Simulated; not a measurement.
The geometry has C3v symmetry (within 0.05 Å) and had no frequency check at the DFT level, so a distortion to lower symmetry isn't ruled out.

Level of theory: the program with frozen-core CCSD(T)/def2-SVP // B3LYP-D3(BJ)/def2-SVP.

Input:
```yaml
crystal:
  periodic: [false, false, false]
  atoms:
    - { symbol: Si, position_ang: [-0.110123, -0.110267, -0.110427] }
    - { symbol: Si, position_ang: [-0.128017, -2.01725, -2.257643] }
    - { symbol: Si, position_ang: [-2.259365, -0.129048, -2.015169] }
    - { symbol: Si, position_ang: [-2.015529, -2.258967, -0.125574] }
    - { symbol: O, position_ang: [0.748135, -1.016782, -1.243066] }
    - { symbol: O, position_ang: [-1.243485, 0.747555, -1.016462] }
    - { symbol: O, position_ang: [-1.015617, -1.242717, 0.749189] }
    - { symbol: O, position_ang: [-3.012283, -1.249732, -1.020266] }
    - { symbol: O, position_ang: [-1.021947, -3.012966, -1.246715] }
    - { symbol: O, position_ang: [-1.249699, -1.023998, -3.011256] }
    - { symbol: H, position_ang: [0.707924, -2.760421, -3.203343] }
    - { symbol: H, position_ang: [-3.205609, 0.706574, -2.758009] }
    - { symbol: H, position_ang: [-2.757743, -3.204396, 0.711524] }
    - { symbol: C, position_ang: [0.961193, 0.9617, 0.960068] }
    - { symbol: C, position_ang: [1.725273, 1.946313, 0.054684] }
    - { symbol: C, position_ang: [1.946261, 0.057191, 1.724657] }
    - { symbol: C, position_ang: [0.056063, 1.726156, 1.944663] }
    - { symbol: H, position_ang: [2.37224, 2.596938, 0.668144] }
    - { symbol: H, position_ang: [2.366392, 1.417329, -0.667945] }
    - { symbol: H, position_ang: [1.036605, 2.592447, -0.512099] }
    - { symbol: H, position_ang: [2.592403, -0.509901, 1.036262] }
    - { symbol: H, position_ang: [1.417599, -0.665111, 2.366406] }
    - { symbol: H, position_ang: [2.596835, 0.671348, 2.371013] }
    - { symbol: H, position_ang: [-0.510581, 1.037626, 2.591053] }
    - { symbol: H, position_ang: [-0.666631, 2.367052, 1.415512] }
    - { symbol: H, position_ang: [0.669605, 2.373332, 2.594997] }
basis:
  gaussian: { orbitals: def2-SVP }
correlation:
  method: ccsd_t
```

Output:

```
Functional definition: HF
2627 factors; integrals over basis functions are off by at most 1.1e-3 eV
mean field evaluation 1: about -47965.8889 eV, gradient 7.4e1 eV
mean field evaluation 2: about -47965.8972 eV, gradient 7.4e1 eV
mean field evaluation 4: about -47977.3570 eV, gradient 5.5e0 eV
mean field evaluation 8: about -47977.4541 eV, gradient 1.8e-4 eV
mean field evaluation 16: about -47977.4440 eV, gradient 2.3e-1 eV
mean field -47977.45411177 eV, -1763.1389183210 hartree, gradient 1.4e-6 eV, S^2 0.000000; 0 other end points of the search recorded, 0 dependent functions left out
30 core orbitals not correlated
reference -47977.45411177 eV, -1763.1389183210 hartree; 40, 40 occupied and 202, 202 virtual orbitals, 2627 factors
second order -54.65101047 eV of doubles, -0.00000000 eV of singles
cycle   1  -55.25534761 eV  change   -6.0e-1 eV  update   1.7e-1
cycle   2  -56.64155997 eV  change    -1.4e0 eV  update   4.8e-2
cycle   3  -56.98198750 eV  change   -3.4e-1 eV  update   2.4e-2
cycle   4  -56.96473769 eV  change    1.7e-2 eV  update   4.7e-3
cycle   5  -56.96384834 eV  change    8.9e-4 eV  update   1.9e-3
cycle   6  -56.96501598 eV  change   -1.2e-3 eV  update   5.3e-4
cycle   7  -56.96461843 eV  change    4.0e-4 eV  update   2.0e-4
cycle   8  -56.96448042 eV  change    1.4e-4 eV  update   5.2e-5
cycle   9  -56.96448238 eV  change   -2.0e-6 eV  update   1.7e-5
perturbative correction -1.62445610 eV, -0.0596976604 hartree
Total energy: -48036.04305025 eV, -1765.2920220971 hartree
```

Cost: very roughly 80 core-minutes.
